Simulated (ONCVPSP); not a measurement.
What one change does to a pseudopotential (Cm, ONCV)

- Element: curium
- Generator: ONCVPSP 4.0.1
- Type: optimised norm-conserving Vanderbilt (ONCV)
- Functional: PBE
- Relativity: scalar-relativistic
- Frozen core: [Xe] 4f14 5d10
- Valence charge: 18
- Reference configuration: 5f7 6s2 6p6 6d1 7s1.75 7p0.25
- Partial waves: 6s+7s: rc 2.15 bohr, ncon 4, nbas 7, qcut 4.6 1/bohr, 2 projectors; 6p+7p: rc 3.05 bohr, ncon 5, nbas 8, qcut 5.3 1/bohr, 2 projectors; 6d: rc 4.00 bohr, ncon 4, nbas 9, qcut 4.1 1/bohr, 2 projectors, debl 0.7 Ha; 5f: rc 1.50 bohr, ncon 4, nbas 9, qcut 12.5 1/bohr, 1 projector
- Local potential: polynomial inside 1.00 bohr (lpopt 5, dvloc0 0 Ha)
- Core correction: polynomial model core, fcfact 0.3

All-electron outer shells of the reference configuration (PBE, scalar-relativistic, ld1.x):

```tsv
shell	level (eV)	outermost node (bohr)	outermost maximum (bohr)
5p	-247.90	0.38	0.65
5d	-121.45	0.40	0.73
6s	-56.47	0.72	1.23
6p	-26.36	0.82	1.49
5f	-7.21	0.40	0.91
7s	-4.79	1.60	3.23
6d	-2.32	0.98	2.25
7p	-1.31	2.06	4.76
```

Change: f: rc 1.74.

Cutoffs: the cutoffs (Ha) at which the residual kinetic energy of the hardest occupied pseudo-wave falls to 1 and 0.1 mHa per electron; they do not see the model core or the augmentation charge, which bear on the density cutoff. Errors are all-electron minus pseudo energies relative to the spin-unpolarised reference configuration.

Task: How do hardness, ghosts and transferability respond?

Result: The potential gets softer (56 Ha and 63 Ha → 50 Ha and 57 Ha); both files keep a bound ghost (d, p, s); the errors of the 4 common tests hardly move. A larger radius leaves more room for a smooth pseudo-wave, so fewer plane waves are needed.

```tsv
quantity	base	changed
cutoff, loose	56 Ha	50 Ha
cutoff, tight	63 Ha	57 Ha
loose cutoff by channel	s 9.3 Ha, p 5.7 Ha, d 4.9 Ha, f 56 Ha	s 9.3 Ha, p 5.7 Ha, d 4.9 Ha, f 50 Ha
bound ghosts	s, p, d	s, p, d
GHOST(+) flags under 300 eV	none	f at 120.4 eV
error for 5f7 6s2 6p6 6d1 7s2 7p0, meV [ΔE -0.86 eV]	+0.5	+0.4
error for 5f7 6s2 6p6 6d1 7s1 7p0, meV [ΔE 6.28 eV]	-4.4	-4.4
error for 5f7 6s2 6p6 6d1 7s0 7p0, meV [ΔE 19.11 eV]	-16	-17
error for 5f8 6s2 6p6 6d0 7s1 7p0, meV [ΔE 2.15 eV]	-79	-69
s: phases at 2.18 bohr within 0.05 rad from the reference energy up to (Ha; the scan ends near 5)	4.1	4.1
p: phases at 3.10 bohr within 0.05 rad from the reference energy up to (Ha; the scan ends near 5)	2.8	2.8
d: phases at 4.06 bohr within 0.05 rad from the reference energy up to (Ha; the scan ends near 5)	2.1	2.1
rms error of d²Exc/dni dnj with the model core, mHa	1.05	1.10
```

 A true bound ghost makes a file unfit for plane-wave use even where its test errors are small: the radial tests pick states by their node count and pass the ghost by.

Of two timed runs behind this, the shorter took 5.4 s of wall time and the longer 5.5 s, on one thread (processor not recorded).
